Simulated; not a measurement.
Basis sets compared for `CCCCCCCCCCCCCCB(O)O`. Total charge 0; singlet. Geometry r2SCAN-D4/def2-SVP. The program on 2 threads of AMD EPYC 7R13 on a shared host and a share (18 GiB) of an NVIDIA H100 80GB HBM3; times are rough, and most runs start from earlier orbitals.

```xyz
48

C     0.186    7.496   -2.592
C    -0.395    6.568   -1.531
C     0.037    5.113   -1.699
C    -0.539    4.185   -0.631
C    -0.214    2.702   -0.821
C     1.273    2.361   -0.713
C     1.597    0.877   -0.901
C     1.031   -0.046    0.177
C     1.448   -1.504    0.000
C     0.891   -2.434    1.075
C     1.290   -3.895    0.876
C     0.846   -4.832    2.002
C    -0.662   -4.862    2.270
C    -1.526   -5.261    1.071
B    -3.087   -5.363    1.357
O    -3.638   -5.049    2.565
O    -3.975   -5.766    0.399
H    -0.123    7.185   -3.605
H     1.289    7.487   -2.569
H    -0.142    8.537   -2.449
H    -1.499    6.623   -1.552
H    -0.098    6.920   -0.526
H    -0.270    4.753   -2.700
H     1.142    5.066   -1.689
H    -0.183    4.512    0.365
H    -1.637    4.310   -0.611
H    -0.780    2.122   -0.071
H    -0.590    2.369   -1.808
H     1.837    2.940   -1.465
H     1.650    2.696    0.273
H     2.695    0.752   -0.932
H     1.230    0.547   -1.892
H     1.360    0.311    1.172
H    -0.073    0.011    0.186
H     1.121   -1.859   -0.996
H     2.553   -1.572   -0.007
H    -0.211   -2.342    1.090
H     1.234   -2.091    2.071
H     0.891   -4.252   -0.091
H     2.389   -3.957    0.781
H     1.185   -5.858    1.767
H     1.367   -4.546    2.934
H    -0.985   -3.870    2.640
H    -0.847   -5.567    3.103
H    -1.173   -6.228    0.662
H    -1.382   -4.540    0.243
H    -2.973   -4.773    3.205
H    -3.538   -5.978   -0.433
```

Single mean-field runs in def2-TZVP are fitted with def2-universal-jkfit.

Binding counts from free atoms (C triplet, B doublet, O triplet, H doublet) in the same basis, without a counterpoise term.

```
           level  functions  energy (Eh)  HOMO (eV)  LUMO (eV)  binding per atom (eV)  wall time
 PBE-D4/def2-SVP        393    -726.1114      -6.77       0.41                   4.38      5.5 s
PBE0-D4/def2-SVP        393    -726.2406      -8.33       1.28                   4.33       10 s
```

(1) Estimate the rows for PBE-D4/def2-TZVP, PBE0-D4/def2-TZVP.

Results:

(1) 
```csv
level,functions,energy (Eh),HOMO (eV),LUMO (eV),binding per atom (eV),wall time
PBE-D4/def2-TZVP,713,-726.9057,-6.96,-0.24,4.33,7.5 s
PBE0-D4/def2-TZVP,713,-727.0182,-8.42,0.56,4.28,8.5 s
```
